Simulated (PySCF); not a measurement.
PySCF input for C3H5ClOSi, SMILES Cl[Si@@H]1C=COC1, PBE0/def2-TZVP. The structure is a stationary point at B3LYP-D3(BJ)/def2-SVP. The structure was generated by enumeration; whether it is a known compound was not checked. One conformer was computed; it need not be the lowest.

```python
import numpy as np
from pyscf import gto, scf, dft, lo
from pyscf.data import radii
from pyscf.prop.polarizability import rks as pol

mol = gto.M(
    atom='''
    Cl   -1.94971587   -0.73831312    0.66011013
    Si   -0.36502907   -0.28080477   -0.62520288
    C     1.26906091   -0.95458741   -0.12739927
    C     2.03775912    0.09476696    0.24529596
    O     1.60865619    1.36907117    0.18085587
    C     0.27877753    1.50394416   -0.37075850
    H    -0.87450246   -0.56439853   -1.99015651
    H     1.64347567   -1.97472249   -0.04946765
    H     3.06073102    0.03579519    0.63219829
    H    -0.31996824    2.10767757    0.32769749
    H     0.36300580    2.06092649   -1.31897939
    ''',
    basis='def2-TZVP',
    charge=0,
    spin=0,
    max_memory=1600,
    verbose=4,
)
mf = dft.RKS(mol, xc='pbe0').density_fit(auxbasis='def2-universal-jkfit')
mf.grids.level = 3
mf.conv_tol = 1e-10
mf.max_cycle = 100
mf.kernel()
mf.analyze()

dm = mf.make_rdm1()
dma, dmb = (dm[0], dm[1]) if dm.ndim == 3 else (dm / 2, dm / 2)
S, Zs, sl = mol.intor('int1e_ovlp'), mol.atom_charges(), mol.aoslice_by_atom()[:, 2:]
def atom_sum(d, blocks=sl):
    return np.array([d[p0:p1].sum() for p0, p1 in blocks])
pop = {'Mulliken': (atom_sum(np.diag(dma @ S)), atom_sum(np.diag(dmb @ S)))}
for name, c in (('lowdin', lo.orth_ao(mol, 'lowdin', pre_orth_ao=None)), ('meta_lowdin', lo.orth_ao(mol, 'meta_lowdin'))):
    c = S @ c
    pop[name] = (atom_sum(np.diag(c.T @ dma @ c)), atom_sum(np.diag(c.T @ dmb @ c)))
orbo = mf.mo_coeff[:, mf.mo_occ > 0]
c = S @ lo.vec_lowdin(lo.iao.iao(mol, orbo), S)
ref = lo.iao.reference_mol(mol).aoslice_by_atom()[:, 2:]
pop['IAO'] = (atom_sum(np.diag(c.T @ dma @ c), ref), atom_sum(np.diag(c.T @ dmb @ c), ref))
for name, (a, b) in pop.items():
    print(name, 'charges', (Zs - a - b).round(4), 'spin', (a - b).round(4))
PS, RS = (dma + dmb) @ S, (dma - dmb) @ S
mayer = np.array([[(PS[a:b, c:d] * PS[c:d, a:b].T + RS[a:b, c:d] * RS[c:d, a:b].T).sum() for c, d in sl] for a, b in sl])
c = S @ lo.orth_ao(mol, 'lowdin', pre_orth_ao=None)
wa, wb = c.T @ dma @ c, c.T @ dmb @ c
wiberg = np.array([[2 * (wa[a:b, e:f]**2 + wb[a:b, e:f]**2).sum() for e, f in sl] for a, b in sl])
for i in range(mol.natm):
    for j in range(i):
        if max(mayer[i, j], wiberg[i, j]) > 0.1:
            print(f'bond order {mol.atom_symbol(j)}{j + 1}-{mol.atom_symbol(i)}{i + 1}: Mayer {mayer[i, j]:.3f}, Wiberg (Lowdin) {wiberg[i, j]:.3f}')
# multipoles about the centre of nuclear charge
Zn = np.array([gto.charge(mol.atom_pure_symbol(i)) for i in range(mol.natm)])
O = Zn @ mol.atom_coords() / Zn.sum()
R = mol.atom_coords() - O
with mol.with_common_orig(O):
    r, rr = mol.intor('int1e_r'), mol.intor('int1e_rr').reshape(3, 3, mol.nao, mol.nao)
dip = (Zs @ R - np.einsum('xij,ij->x', r, dma + dmb)) * 2.541746473
q2 = np.einsum('a,ax,ay->xy', Zs, R, R) - np.einsum('xyij,ij->xy', rr, dma + dmb)
quad = (1.5 * q2 - 0.5 * np.trace(q2) * np.eye(3)) * 1.3450342
print('dipole / D', dip.round(4), 'traceless quadrupole (Buckingham) / D A', quad.round(4))
# charges fitted to the electrostatic potential on shells of 1.4 to 2.0 van der Waals radii
rv = radii.VDW[Zn]
leb = dft.LebedevGrid.MakeAngularGrid(50)[:, :3]
pts = np.vstack([p for s in (1.4, 1.6, 1.8, 2.0) for i in range(mol.natm) for p in [mol.atom_coord(i) + s * rv[i] * leb]
                 for p in [p[(np.linalg.norm(p[:, None] - mol.atom_coords(), axis=2) >= s * rv - 1e-6).all(1)]]])
A = 1 / np.linalg.norm(pts[:, None] - mol.atom_coords(), axis=2)
V = A @ Zs - np.hstack([np.einsum('gij,ij->g', mol.intor('int1e_grids', grids=p), dma + dmb) for p in np.array_split(pts, 40)])
n = mol.natm
esp = np.linalg.solve(np.block([[A.T @ A, np.ones((n, 1))], [np.ones((1, n)), np.zeros((1, 1))]]), np.r_[A.T @ V, mol.charge])[:n]
print('ESP charges', esp.round(4))
p = pol.Polarizability(mf)
p.max_cycle_cphf = 60
try:
    alpha = p.polarizability()
except RuntimeError as err:
    print('polarisability failed:', err)
```

Output:

```
PySCF version 2.14.0

[INPUT] verbose = 4
[INPUT] num. atoms = 11
[INPUT] num. electrons = 62
[INPUT] charge = 0
[INPUT] spin (= nelec alpha-beta = 2S) = 0
[INPUT] symmetry False subgroup None
[INPUT] Mole.unit = angstrom
[INPUT] Symbol           X                Y                Z      unit          X                Y                Z       unit  Magmom
[INPUT]  1 Cl    -1.949715870000  -0.738313120000   0.660110130000 AA   -3.684429015018  -1.395209590973   1.247427357751 Bohr   0.0
[INPUT]  2 Si    -0.365029070000  -0.280804770000  -0.625202880000 AA   -0.689804969805  -0.530644109771  -1.181462215489 Bohr   0.0
[INPUT]  3 C      1.269060910000  -0.954587410000  -0.127399270000 AA    2.398177555291  -1.803908766858  -0.240749728770 Bohr   0.0
[INPUT]  4 C      2.037759120000   0.094766960000   0.245295960000 AA    3.850806644635   0.179083600058   0.463542183862 Bohr   0.0
[INPUT]  5 O      1.608656190000   1.369071170000   0.180855870000 AA    3.039919627686   2.587169556338   0.341768062320 Bohr   0.0
[INPUT]  6 C      0.278777530000   1.503944160000  -0.370758500000 AA    0.526813181383   2.842042569039  -0.700632023355 Bohr   0.0
[INPUT]  7 H     -0.874502460000  -0.564398530000  -1.990156510000 AA   -1.652570144658  -1.066558646807  -3.760850748920 Bohr   0.0
[INPUT]  8 H      1.643475670000  -1.974722490000  -0.049467650000 AA    3.105718908686  -3.731684678119  -0.093480310526 Bohr   0.0
[INPUT]  9 H      3.060731020000   0.035795190000   0.632198290000 AA    5.783943368761   0.067643105677   1.194681624518 Bohr   0.0
[INPUT] 10 H     -0.319968240000   2.107677570000   0.327697490000 AA   -0.604652342159   3.982933366189   0.619258507807 Bohr   0.0
[INPUT] 11 H      0.363005800000   2.060926490000  -1.318979390000 AA    0.685981543629   3.894586628961  -2.492509811046 Bohr   0.0

nuclear repulsion = 347.536359012191
number of shells = 90
number of NR pGTOs = 350
number of NR cGTOs = 228
basis = def2-TZVP
ecp = {}


[settings echo left out]
[...]
MO #209 energy= 5.85426199971343   occ= 0
MO #210 energy= 6.19941144957181   occ= 0
MO #211 energy= 6.26705631357521   occ= 0
MO #212 energy= 6.29427335139753   occ= 0
MO #213 energy= 6.47961894033138   occ= 0
MO #214 energy= 6.64174434310253   occ= 0
MO #215 energy= 6.6558497403034    occ= 0
MO #216 energy= 6.77247009306264   occ= 0
MO #217 energy= 6.8513922994798    occ= 0
MO #218 energy= 7.12048723793857   occ= 0
MO #219 energy= 7.24855711084854   occ= 0
MO #220 energy= 10.7966507826153   occ= 0
MO #221 energy= 10.8244783348277   occ= 0
MO #222 energy= 11.0128375862713   occ= 0
MO #223 energy= 11.6409888565175   occ= 0
MO #224 energy= 22.2223092125581   occ= 0
MO #225 energy= 22.3433509265302   occ= 0
MO #226 energy= 22.7897261707706   occ= 0
MO #227 energy= 25.042184885956    occ= 0
MO #228 energy= 44.0859717225314   occ= 0
 ** Mulliken pop on meta-lowdin orthogonal AOs  **
 ** Mulliken pop  **
pop of  0 Cl 1s           1.99999
pop of  0 Cl 2s           1.99975
pop of  0 Cl 3s           1.86720
pop of  0 Cl 4s           0.00135
pop of  0 Cl 5s           0.00018
pop of  0 Cl 2px          1.99993
pop of  0 Cl 2py          1.99994
pop of  0 Cl 2pz          1.99993
pop of  0 Cl 3px          1.72026
pop of  0 Cl 3py          1.91048
pop of  0 Cl 3pz          1.79371
pop of  0 Cl 4px          0.00180
pop of  0 Cl 4py          0.00144
pop of  0 Cl 4pz          0.00190
pop of  0 Cl 5px          0.00046
pop of  0 Cl 5py          0.00019
pop of  0 Cl 5pz          0.00035
pop of  0 Cl 6px          0.00014
pop of  0 Cl 6py          0.00009
pop of  0 Cl 6pz          0.00013
pop of  0 Cl 3dxy         0.00259
pop of  0 Cl 3dyz         0.00189
pop of  0 Cl 3dz^2        0.00205
pop of  0 Cl 3dxz         0.00796
pop of  0 Cl 3dx2-y2      0.00340
pop of  0 Cl 4dxy         0.00022
pop of  0 Cl 4dyz         0.00021
pop of  0 Cl 4dz^2        0.00020
pop of  0 Cl 4dxz         0.00043
pop of  0 Cl 4dx2-y2      0.00021
pop of  0 Cl 4f-3         0.00014
pop of  0 Cl 4f-2         0.00027
pop of  0 Cl 4f-1         0.00005
pop of  0 Cl 4f+0         0.00018
pop of  0 Cl 4f+1         0.00034
pop of  0 Cl 4f+2         0.00041
pop of  0 Cl 4f+3         0.00013
pop of  1 Si 1s           1.99999
pop of  1 Si 2s           1.99972
pop of  1 Si 3s           1.01762
pop of  1 Si 4s           0.00526
pop of  1 Si 5s           0.00022
pop of  1 Si 2px          1.99988
pop of  1 Si 2py          1.99989
pop of  1 Si 2pz          1.99988
pop of  1 Si 3px          0.66371
pop of  1 Si 3py          0.69363
pop of  1 Si 3pz          0.75595
pop of  1 Si 4px          0.01095
pop of  1 Si 4py          0.00785
pop of  1 Si 4pz          0.01031
pop of  1 Si 5px          0.00086
pop of  1 Si 5py          0.00080
pop of  1 Si 5pz          0.00043
pop of  1 Si 6px          0.00007
pop of  1 Si 6py          0.00006
pop of  1 Si 6pz          0.00003
pop of  1 Si 3dxy         0.00669
pop of  1 Si 3dyz         0.00439
pop of  1 Si 3dz^2        0.01109
pop of  1 Si 3dxz         0.01092
pop of  1 Si 3dx2-y2      0.00771
pop of  1 Si 4dxy         0.00202
pop of  1 Si 4dyz         0.00094
pop of  1 Si 4dz^2        0.00217
pop of  1 Si 4dxz         0.00290
pop of  1 Si 4dx2-y2      0.00230
pop of  1 Si 4f-3         0.00079
pop of  1 Si 4f-2         0.00035
pop of  1 Si 4f-1         0.00024
pop of  1 Si 4f+0         0.00082
pop of  1 Si 4f+1         0.00113
pop of  1 Si 4f+2         0.00058
pop of  1 Si 4f+3         0.00071
pop of  2 C 1s            1.99991
pop of  2 C 2s            1.05824
pop of  2 C 3s            0.00269
pop of  2 C 4s            0.00181
pop of  2 C 5s            0.00018
pop of  2 C 2px           1.14899
pop of  2 C 2py           1.10211
pop of  2 C 2pz           1.15181
pop of  2 C 3px           0.00380
pop of  2 C 3py           0.00282
pop of  2 C 3pz           0.00689
pop of  2 C 4px           0.00115
pop of  2 C 4py           0.00098
pop of  2 C 4pz           0.00036
pop of  2 C 3dxy          0.00161
pop of  2 C 3dyz          0.00127
pop of  2 C 3dz^2         0.00198
pop of  2 C 3dxz          0.00106
pop of  2 C 3dx2-y2       0.00106
pop of  2 C 4dxy          0.00032
pop of  2 C 4dyz          0.00007
pop of  2 C 4dz^2         0.00027
pop of  2 C 4dxz          0.00035
pop of  2 C 4dx2-y2       0.00047
pop of  2 C 4f-3          0.00037
pop of  2 C 4f-2          0.00028
pop of  2 C 4f-1          0.00048
pop of  2 C 4f+0          0.00043
pop of  2 C 4f+1          0.00041
pop of  2 C 4f+2          0.00023
pop of  2 C 4f+3          0.00058
pop of  3 C 1s            1.99991
pop of  3 C 2s            0.97190
pop of  3 C 3s            0.00475
pop of  3 C 4s            0.00078
pop of  3 C 5s            0.00015
pop of  3 C 2px           1.06168
pop of  3 C 2py           0.84238
pop of  3 C 2pz           0.94473
pop of  3 C 3px           0.00349
pop of  3 C 3py           0.01062
pop of  3 C 3pz           0.00177
pop of  3 C 4px           0.00078
pop of  3 C 4py           0.00050
pop of  3 C 4pz           0.00038
pop of  3 C 3dxy          0.00320
pop of  3 C 3dyz          0.00434
pop of  3 C 3dz^2         0.00180
pop of  3 C 3dxz          0.00170
pop of  3 C 3dx2-y2       0.00176
pop of  3 C 4dxy          0.00012
pop of  3 C 4dyz          0.00007
pop of  3 C 4dz^2         0.00013
pop of  3 C 4dxz          0.00015
pop of  3 C 4dx2-y2       0.00076
pop of  3 C 4f-3          0.00019
pop of  3 C 4f-2          0.00015
pop of  3 C 4f-1          0.00038
pop of  3 C 4f+0          0.00058
pop of  3 C 4f+1          0.00037
pop of  3 C 4f+2          0.00039
pop of  3 C 4f+3          0.00072
pop of  4 O 1s            1.99995
pop of  4 O 2s            1.60955
pop of  4 O 3s            0.00442
pop of  4 O 4s            0.00044
pop of  4 O 5s            0.00003
pop of  4 O 2px           1.43265
pop of  4 O 2py           1.50018
pop of  4 O 2pz           1.74032
pop of  4 O 3px           0.00509
pop of  4 O 3py           0.00387
pop of  4 O 3pz           0.00397
pop of  4 O 4px           0.00024
pop of  4 O 4py           0.00016
pop of  4 O 4pz           0.00055
pop of  4 O 3dxy          0.00156
pop of  4 O 3dyz          0.00188
pop of  4 O 3dz^2         0.00204
pop of  4 O 3dxz          0.00137
pop of  4 O 3dx2-y2       0.00351
pop of  4 O 4dxy          0.00007
pop of  4 O 4dyz          0.00008
pop of  4 O 4dz^2         0.00020
pop of  4 O 4dxz          0.00012
pop of  4 O 4dx2-y2       0.00016
pop of  4 O 4f-3          0.00011
pop of  4 O 4f-2          0.00008
pop of  4 O 4f-1          0.00015
pop of  4 O 4f+0          0.00014
pop of  4 O 4f+1          0.00011
pop of  4 O 4f+2          0.00008
pop of  4 O 4f+3          0.00023
pop of  5 C 1s            1.99991
pop of  5 C 2s            1.07212
pop of  5 C 3s            0.00275
pop of  5 C 4s            0.00226
pop of  5 C 5s            0.00020
pop of  5 C 2px           0.83732
pop of  5 C 2py           1.22208
pop of  5 C 2pz           1.09393
pop of  5 C 3px           0.00414
pop of  5 C 3py           0.00258
pop of  5 C 3pz           0.00310
pop of  5 C 4px           0.00086
pop of  5 C 4py           0.00100
pop of  5 C 4pz           0.00067
pop of  5 C 3dxy          0.00217
pop of  5 C 3dyz          0.00114
pop of  5 C 3dz^2         0.00237
pop of  5 C 3dxz          0.00235
pop of  5 C 3dx2-y2       0.00218
pop of  5 C 4dxy          0.00044
pop of  5 C 4dyz          0.00062
pop of  5 C 4dz^2         0.00017
pop of  5 C 4dxz          0.00016
pop of  5 C 4dx2-y2       0.00032
pop of  5 C 4f-3          0.00009
pop of  5 C 4f-2          0.00038
pop of  5 C 4f-1          0.00067
pop of  5 C 4f+0          0.00021
pop of  5 C 4f+1          0.00006
pop of  5 C 4f+2          0.00032
pop of  5 C 4f+3          0.00036
pop of  6 H 1s            1.08400
pop of  6 H 2s            0.00427
pop of  6 H 3s            0.00109
pop of  6 H 2px           0.00072
pop of  6 H 2py           0.00027
pop of  6 H 2pz           0.00343
pop of  7 H 1s            0.84720
pop of  7 H 2s            0.00481
pop of  7 H 3s            0.00253
pop of  7 H 2px           0.00014
pop of  7 H 2py           0.00067
pop of  7 H 2pz           0.00022
pop of  8 H 1s            0.85121
pop of  8 H 2s            0.00690
pop of  8 H 3s            0.00308
pop of  8 H 2px           0.00088
pop of  8 H 2py           0.00024
pop of  8 H 2pz           0.00021
pop of  9 H 1s            0.84941
pop of  9 H 2s            0.00498
pop of  9 H 3s            0.00266
pop of  9 H 2px           0.00033
pop of  9 H 2py           0.00032
pop of  9 H 2pz           0.00040
pop of  10 H 1s           0.85523
pop of  10 H 2s           0.00460
pop of  10 H 3s           0.00253
pop of  10 H 2px          0.00017
pop of  10 H 2py          0.00034
pop of  10 H 2pz          0.00060
 [note: PySCF takes these on meta-Lowdin orbitals]
 ** Mulliken atomic charges  **
charge of    0Cl =     -0.31988
charge of    1Si =      0.77714
charge of    2C =     -0.49295
charge of    3C =      0.13938
charge of    4O =     -0.31331
charge of    5C =     -0.25693
charge of    6H =     -0.09379
charge of    7H =      0.14443
charge of    8H =      0.13749
charge of    9H =      0.14190
charge of   10H =      0.13653
Dipole moment(X, Y, Z, Debye):  1.23496,  0.44599, -0.87904
Mulliken charges [-0.2655  0.4117 -0.3318  0.0477 -0.2114 -0.1773 -0.014   0.1371  0.1356
  0.1377  0.1302] spin [0. 0. 0. 0. 0. 0. 0. 0. 0. 0. 0.]
lowdin charges [ 0.1853  0.0119 -0.3204 -0.2614  0.2354 -0.376  -0.0254  0.1416  0.1401
  0.1343  0.1346] spin [0. 0. 0. 0. 0. 0. 0. 0. 0. 0. 0.]
meta_lowdin charges [-0.3199  0.7771 -0.4929  0.1394 -0.3133 -0.2569 -0.0938  0.1444  0.1375
  0.1419  0.1365] spin [0. 0. 0. 0. 0. 0. 0. 0. 0. 0. 0.]
IAO charges [-0.3386  0.9297 -0.5804  0.1116 -0.3194 -0.3607 -0.1243  0.1744  0.169
  0.1723  0.1661] spin [0. 0. 0. 0. 0. 0. 0. 0. 0. 0. 0.]
bond order Cl1-Si2: Mayer 1.124, Wiberg (Lowdin) 1.754
bond order Si2-C3: Mayer 1.062, Wiberg (Lowdin) 1.169
bond order Si2-C4: Mayer 0.103, Wiberg (Lowdin) 0.334
bond order C3-C4: Mayer 1.747, Wiberg (Lowdin) 1.971
bond order Si2-O5: Mayer 0.027, Wiberg (Lowdin) 0.132
bond order C3-O5: Mayer 0.058, Wiberg (Lowdin) 0.212
bond order C4-O5: Mayer 1.166, Wiberg (Lowdin) 1.677
bond order Si2-C6: Mayer 0.980, Wiberg (Lowdin) 1.063
bond order C3-C6: Mayer -0.012, Wiberg (Lowdin) 0.137
bond order C4-C6: Mayer 0.020, Wiberg (Lowdin) 0.213
bond order O5-C6: Mayer 0.915, Wiberg (Lowdin) 1.350
bond order Si2-H7: Mayer 0.937, Wiberg (Lowdin) 0.907
bond order C3-H8: Mayer 0.935, Wiberg (Lowdin) 0.851
bond order C4-H8: Mayer 0.013, Wiberg (Lowdin) 0.119
bond order C4-H9: Mayer 0.952, Wiberg (Lowdin) 0.855
bond order C6-H10: Mayer 0.943, Wiberg (Lowdin) 0.889
bond order C6-H11: Mayer 0.938, Wiberg (Lowdin) 0.883
dipole / D [ 1.235  0.446 -0.879] traceless quadrupole (Buckingham) / D A [[-0.7545 -5.6674  2.6511]
 [-5.6674  1.6466 -1.154 ]
 [ 2.6511 -1.154  -0.8921]]
ESP charges [-0.1997  0.4364 -0.4729  0.1282 -0.2197 -0.1918 -0.0707  0.1944  0.1296
  0.1341  0.1321]
Isotropic polarizability 71.8305356647
Polarizability anisotropy 20.2450288036
 [note: in bohr^3; PySCF takes this from the diagonal elements only, so it depends on the axes; the off-diagonal elements (xy = 6.07) make the rotation-invariant anisotropy larger]
```

The run converged.
